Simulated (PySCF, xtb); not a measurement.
Ga(F)2(OH)(AsH3) (AsF₂GaH₄O), SMILES [AsH3].[OH][Ga]([F])[F] (of its parts, which are bonded in the computed structure), neutral, multiplicity 1.

GFN2-xTB in xtb 6.7.1 at its own geometry gives an orbital gap of 5.65 eV and a dipole moment of 5.15 D.

Coordinates come from a PBE0-D3(BJ)/def2-SVP optimisation. Other conformers were not sampled.

What does PBE0/def2-TZVP (PySCF) give? (An estimate is asked for; the answer gives what the named calculation found.)

gap 7.98 eV (levels -8.66 and -0.68 eV), dipole 5.03 D.
